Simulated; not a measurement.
A set of 12 reactions (redistribution), with CCSD(T)/CBS values in kJ/mol:

```
                                                                              reaction      ΔE
`OC1=C[SiH]1S` + `[CH3][GeH]([SiH3])[Cl]` → `OC1=C[SiH]1Cl` + `[CH3][GeH]([SiH3])[SH]`    -6.2
         `C=C[SiH2][SiH](O)O` + `CN(C)[SiH2]S` → `C=C[SiH2][SiH2]S` + `CN(C)[SiH](O)O`   -28.8
        `[NH2][SnH2][NH2]` + `O[SiH2]S[SiH2]F` → `[NH2][SnH2][OH]` + `N[SiH2]S[SiH2]F`    17.2
             `[BH2][Al]([NH2])[NH2]` + `BC(O)OC` → `BOC(B)O` + `[CH3][Al]([NH2])[NH2]`  -237.5
       `N[SiH](N)O` + `[SiH3][S][SbH][SiH3]` → `N[SiH](O)S[SiH3]` + `[NH2][SbH][SiH3]`    81.0
 `[F][In]([F])[Br]` + `[OH][In]([SH])[Br]` → `[F][In]([Br])[Br]` + `[OH][In]([F])[SH]`    -5.4
          `O[SiH](P)S` + `C[CH2][SnH]([F])[Cl]` → `CC[SiH](O)P` + `[F][SnH]([SH])[Cl]`     9.2
                     `CC(F)[TeH]` + `O[BH][SnH2][F]` → `OB[TeH]` + `C[CH](F)[SnH2][F]`   -52.7
       `O=C=[N][GaH][Cl]` + `[CH3][GeH2][Br]` → `[CH3][GaH][N]=C=O` + `[Cl][GeH2][Br]`    51.0
                   `C[Si](O)(Cl)Br` + `[SiH3][SeH]` → `O[Si]([SiH3])(Cl)Br` + `C[SeH]`   125.3
                    `[NH2][AlH][SiH2]O` + `C#CBBC` → `CB[BH][AlH][NH2]` + `C#C[SiH2]O`   -43.2
       `O[SiH2][SiH](O)[SiH3]` + `C=C[Te]C=C` → `C=C[Te][SiH3]` + `C=C[SiH](O)[SiH2]O`   -90.2
```

Calculated with an electronic-structure code (gas phase, PBE0-D4/def2-TZVP geometries, no zero-point term in ΔE). CCSD(T)/CBS is the MP2 limit (def2-TZVPP, def2-QZVPP) plus CCSD(T) − MP2 in def2-TZVPP, frozen cores. DFT in def2-TZVPP. B3LYP here is the variant with VWN-RPA as its local correlation; programs differ in this. Elements past krypton have def2 core potentials. For Br, Ga, Ge, In, Sb, Se, Sn, Te outer-core shells are correlated without core-valence functions, which leaves a few kJ/mol of doubt a bond. Scalar relativity is left out up to krypton. One conformer a species, not always the lowest. Close contacts that the SMILES don't draw, and that count in the energies: O···B 1.65 Å in `BC(O)OC`; B···O 1.72 Å in `BOC(B)O`; H···B 1.32 Å in `CB[BH][AlH][NH2]`.

Task: Give the mean, mean absolute and largest difference (level minus CCSD(T)/CBS, kJ/mol) for: r2SCAN-D4, PBE0-D4, B3LYP-D4, ωB97M-V, B2PLYP, r2SCAN, MP2/def2-TZVPP, CCSD(T)/def2-TZVPP, HF/def2-QZVPP, MP2/def2-QZVPP, SCS-MP2/def2-QZVPP, HF/CBS(def2), MP2/CBS(def2), CCSD/CBS(def2). (Estimate.)

Result: Computed: 
```json
{"level": "r2SCAN-D4", "mean": "-0.4", "mean absolute": "2.0", "largest": "7.9"}
{"level": "PBE0-D4", "mean": "0.1", "mean absolute": "3.2", "largest": "-7.1"}
{"level": "B3LYP-D4", "mean": "1.5", "mean absolute": "4.8", "largest": "26.6"}
{"level": "ωB97M-V", "mean": "-1.0", "mean absolute": "2.2", "largest": "-5.2"}
{"level": "B2PLYP", "mean": "1.0", "mean absolute": "2.8", "largest": "16.4"}
{"level": "r2SCAN", "mean": "-0.2", "mean absolute": "2.0", "largest": "8.4"}
{"level": "MP2/def2-TZVPP", "mean": "-1.6", "mean absolute": "4.1", "largest": "-14.9"}
{"level": "CCSD(T)/def2-TZVPP", "mean": "0.6", "mean absolute": "2.3", "largest": "-4.3"}
{"level": "HF/def2-QZVPP", "mean": "5.4", "mean absolute": "12.6", "largest": "78.8"}
{"level": "MP2/def2-QZVPP", "mean": "-2.0", "mean absolute": "4.6", "largest": "-17.0"}
{"level": "SCS-MP2/def2-QZVPP", "mean": "0.0", "mean absolute": "2.0", "largest": "-5.3"}
{"level": "HF/CBS(def2)", "mean": "5.3", "mean absolute": "12.6", "largest": "78.7"}
{"level": "MP2/CBS(def2)", "mean": "-2.2", "mean absolute": "5.0", "largest": "-18.1"}
{"level": "CCSD/CBS(def2)", "mean": "0.8", "mean absolute": "1.9", "largest": "12.3"}
```

The largest T1 diagnostic in the set is 0.016, for `[OH][In]([F])[SH]` (customary mark 0.02).

CCSD(T)/CBS is a level of theory with its own doubt, and the functionals carry their triple-zeta basis error, so these figures describe this set and don't rank the functionals.

Wall times of runs on species here (4 to 15 atoms): PBE0-D4/def2-TZVPP single point (48 runs), 0.6 to 13 s each on 2 to 4 threads, plus one NVIDIA H100 GPU for 3 of the runs; r2SCAN-D4/def2-TZVPP single point (48 runs), 0.95 to 14 s each on 2 to 4 threads, plus one NVIDIA H100 GPU for 3 of the runs; CCSD(T)/def2-QZVPP single point (2 runs), 9.5 to 14 s each on one NVIDIA H100 GPU, with 2 threads; wB97M-V/def2-TZVPP single point (48 runs), 2.1 to 32 s each on 2 to 4 threads, plus one NVIDIA H100 GPU for 3 of the runs; PBE0-D4/def2-TZVP relaxation (48 runs), 6.5 s to 2.3 min each on 2 to 4 threads, plus one NVIDIA H100 GPU for 5 of the runs; PBE0-D4/def2-TZVP vibrational analysis (34 runs), 24 s to 7.4 min each on 2 to 4 threads. They ran on various AMD EPYC, Arm Neoverse and Intel Xeon processors (where recorded). Some hosts and some GPUs were shared, and the program was a development build.
